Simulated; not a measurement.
`C=COC[SiH3]` + H₂ → `C=COC` + SiH₄ at 600 K and 1 bar (hydrogenolysis of a C–Si bond).

Program: an electronic-structure code. Geometries: PBE0-D4/def2-TZVP. ΔE: electronic, gas phase. CCSD(T)/CBS is the MP2 limit (def2-TZVPP, def2-QZVPP) plus CCSD(T) − MP2 in def2-TZVPP, frozen cores. This one scheme is used for every species. Each species was taken in one conformer, which may not be the lowest.

```
      species  CCSD(T)/CBS energy (Eh)  H − E (kJ/mol)  S (J/(mol·K))
`C=COC[SiH3]`               -483.17308           328.1          442.0
           H₂                 -1.17544            43.9          150.8
      `C=COC`               -192.89987           270.0          353.5
         SiH₄               -291.46306           108.7          242.3
```

H − E and S are ideal-gas, rigid-rotor, harmonic terms from PBE0-D4/def2-TZVP, for one conformer and one mirror image of each species. For small species the MP2-based limit differs from directly extrapolated CCSD(T) by up to some mEh (0.8 for H₂); such offsets cancel only in part. 1 Eh = 2625.50 kJ/mol, R = 8.31446 J/(mol·K).

Task: By hand: ΔE, ΔH, ΔS and ΔG.

Result: ΔE = (-192.89987) + (-291.46306) − (-483.17308) − (-1.17544) = -0.01441 Eh = -37.8 kJ/mol. Δ(H − E) = 270.0 + 108.7 − 328.1 − 43.9 = 6.7, so ΔH = -31.1 kJ/mol. ΔS = 353.5 + 242.3 − 442.0 − 150.8 = 3.0 J/(mol·K). ΔG = -31.1 − 600 × (3.0)/1000 = -32.9 kJ/mol.

Task: By hand: the equilibrium constant, and the temperature at which ΔG would vanish if ΔH and ΔS stayed fixed.

Result: log₁₀ K = −ΔG/(RT ln 10) = 2.9. ΔH and −TΔS have one sign here, so there is no such temperature. One of them is within its doubt of zero, so this could turn.

The number of gas molecules stays the same, so ΔS is small and ΔH decides. A doubt of 5 kJ/mol in ΔE shifts log₁₀ K by 0.4 here. Other conformers and mirror images would add mixing entropy, several J/(mol·K) or more a flexible species. These are equilibria of isolated gas molecules and say nothing of rates. Largest T1 diagnostic: 0.013 (customary marks: 0.02 for closed shells, 0.045 for open ones).

Wall-clock times of runs on species here (2 to 13 atoms): PBE0-D4/def2-TZVPP single point (4 runs), 0.05 to 4.8 s each on 2 to 4 threads; CCSD(T)/def2-QZVPP single point (2 runs), 0.15 to 12 s each on 2 threads; PBE0-D4/def2-TZVP relaxation (4 runs), 0.15 to 22 s each on 2 to 4 threads; MP2/def2-QZVPP single point (2 runs), 27 to 31 s each on 2 to 4 threads; CCSD(T)/def2-TZVPP single point (4 runs), 0.1 s to 3.5 min each on 2 to 4 threads; PBE0-D4/def2-TZVP vibrational analysis (4 runs), 0.15 s to 2.9 min each on 2 to 4 threads. The processor was Arm Neoverse V2 (where recorded). Some hosts were shared, so the times are rough. The program was a development build.
